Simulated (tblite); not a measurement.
Species: C6H9O2 (doublet state).
Cartesian coordinates in Å at the GFN2-xTB level; atoms count from 1:
```xyz
17
C6H9O2 angstrom
C      2.1134   -0.2578    0.2412
O      1.3057   -1.1581   -0.4723
C      0.1514   -0.5582   -1.0436
C     -0.8332   -0.0680   -0.0270
C     -1.5149   -1.0886    0.8158
C     -1.0598    1.3014    0.1504
C     -0.4952    2.3002   -0.5126
O     -0.0132    3.2095   -1.0690
H      2.9891   -0.8179    0.5631
H      2.4294    0.5800   -0.3932
H      1.5943    0.1436    1.1196
H      0.4528    0.2676   -1.7077
H     -0.2880   -1.3600   -1.6476
H     -0.7878   -1.8195    1.1717
H     -2.2595   -1.6382    0.2327
H     -2.0143   -0.6373    1.6695
H     -1.7772    1.6134    0.8989
```

All values are computed: GFN2-xTB (tblite) harmonic vibrations without scaling, gas phase. This tight-binding method is rough: wavenumbers can miss measured ones by several per cent, in bad cases by 10 to 20. One conformer, not necessarily the lowest. Open shells enter through the occupations alone, without spin polarisation, and single modes of such species can be off by tens of per cent.

Harmonic wavenumbers (cm⁻¹): 27.2, 88.2, 95.8, 133.7, 143.7, 169.7, 230.9, 296.0, 320.4, 345.2, 390.9, 522.2, 601.1, 681.2, 831.6, 922.3, 971.8, 1004.0, 1016.1, 1074.3, 1080.7, 1132.9, 1139.3, 1198.9, 1253.7, 1284.7, 1317.8, 1400.6, 1404.1, 1424.0, 1446.1, 1462.7, 1469.4, 1488.2, 1493.6, 2201.9, 2851.2, 2897.2, 2919.7, 2926.4, 2939.5, 2996.2, 3027.5, 3036.5, 3039.7.

A = 2560, B = 1513, C = 1092 MHz; mass 113.060 u (most abundant isotopes); point group C1, symmetry number 1; spin multiplicity 2.

Q: Zero-point energy?

A: ½Σν̃ = 29349 cm⁻¹ = 351.10 kJ/mol.

Q: Entropy at 200 K, 1 bar (ideal gas, RRHO, classical rotation)?

A: Translation 159.52, rotation 115.19, vibration 88.71, spin (R ln 2) 5.76: S = 369.2 J/(mol K).

Q: And Cp and H(200 K) − H(0)?

A: Cp = 117.67 J/(mol K), of which vibrations give 84.41 (their classical limit is 45 R = 374.2); H(200 K) − H(0) = 15.92 kJ/mol without the zero-point energy, 9.27 from vibrations.

Q: What must be added to the electronic energy to get the Gibbs energy at 200 K and 1 bar?

A: ZPE + [H(200 K) − H(0)] − T·S = 351.10 + 15.92 − 73.84 = 293.18 kJ/mol.

Q: Which modes carry the vibrational entropy at 200 K?

A: 27.2 cm⁻¹: 21.89; 88.2 cm⁻¹: 12.23; 95.8 cm⁻¹: 11.57; 133.7 cm⁻¹: 8.95; 143.7 cm⁻¹: 8.40; 169.7 cm⁻¹: 7.15 J/(mol K); the other 39 give 18.50 together.

Q: Blend soft modes into free rotors: weight 1/[1 + (100 cm⁻¹/ν̃)⁴] for the oscillator and the rest for a rotor with moment μB/(μ + B), μ = h/(8π²ν), B = 10⁻⁴⁴ kg m². What vibrational entropy results?

A: 81.40 J/(mol K) in place of 88.71, which changes −T·S at 200 K by +1.46 kJ/mol.

Hindered rotation and anharmonicity are outside this model. Other conformers, if any are populated, would add a mixing term that is left out. The structure is chiral; the term R ln 2 for an equal mix with its mirror image is left out.

Cost: the GFN2-xTB harmonic vibrations run behind this (17 atoms in its input) took 0.49 s of wall time on one thread of Arm Neoverse V1. The host was shared with other jobs, which can slow a run.
